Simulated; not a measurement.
Zr II, 39 electrons, occupied as [Ar] 3d10 4s2 4p4 4d2 5s1 4f2 (not the ground configuration).

Calculated with a radial shooting solver on a logarithmic mesh with Libxc functionals: scalar-relativistic Kohn-Sham, XLYP, spin-polarised, spherical densities, finite nucleus; open shells are filled with parallel spins first (spin-orbit coupling, left out, can overturn this in heavy ions); Fermi nuclear charge, rms radius 4.2694 fm.

Energy parts (Ry):
| part | energy |
|---|---|
| total | -7191.99017 |
| kinetic | 7395.42378 |
| electron-nucleus | -17247.53284 |
| Hartree | 2888.14198 |
| exchange-correlation | -228.02309 |

Orbitals (lengths in bohr, moments of r in powers of bohr; <r^-3> diverges for s and p1/2):
\begin{tabular}{lrrrrr}
orbital & occ. & eigenvalue (Ry) & <r^-3> & <r^2> & <r> \\ \hline
1s up & 1 & -1312.605 & - & 0.001852 & 0.03706 \\
1s down & 1 & -1312.581 & - & 0.001852 & 0.03706 \\
2s up & 1 & -183.5972 & - & 0.03116 & 0.1626 \\
2s down & 1 & -183.5640 & - & 0.03116 & 0.1626 \\
2p up & 3 & -163.9732 & 2156 & 0.02454 & 0.1417 \\
2p down & 3 & -163.9363 & 2156 & 0.02453 & 0.1417 \\
3s up & 1 & -31.70581 & - & 0.2409 & 0.4583 \\
3s down & 1 & -31.66558 & - & 0.2407 & 0.4582 \\
3p up & 3 & -25.31218 & 347.1 & 0.2486 & 0.4619 \\
3p down & 3 & -25.26746 & 347.0 & 0.2482 & 0.4616 \\
3d up & 5 & -14.81194 & 45.18 & 0.2470 & 0.4519 \\
3d down & 5 & -14.75862 & 45.24 & 0.2457 & 0.4511 \\
4s up & 1 & -5.80099 & - & 1.574 & 1.180 \\
4s down & 1 & -5.51674 & - & 1.574 & 1.179 \\
4p up & 3 & -4.10760 & 50.45 & 1.936 & 1.304 \\
4p down & 1 & -3.82174 & 50.63 & 1.960 & 1.310 \\
4d up & 2 & -1.70138 & 4.150 & 3.444 & 1.717 \\
4d down & 0 & -1.45551 & 3.884 & 3.689 & 1.773 \\
4f up & 2 & -0.22625 & 0.03394 & 34.70 & 5.378 \\
5s up & 1 & -1.25576 & - & 9.266 & 2.873 \\
5p up & 0 & -0.86048 & 7.880 & 12.99 & 3.395 \\
5d up & 0 & -0.38174 & 0.5202 & 30.25 & 5.163 \\
6s up & 0 & -0.39627 & - & 43.93 & 6.281 \\
\end{tabular}

The highest occupied level is 4f up at -3.078 eV. The configuration is held as typed, so some empty levels lie below it. Spin moment in Bohr magnetons: 7.

The run behind this took 0.38 s of wall time on one thread (processor not recorded).
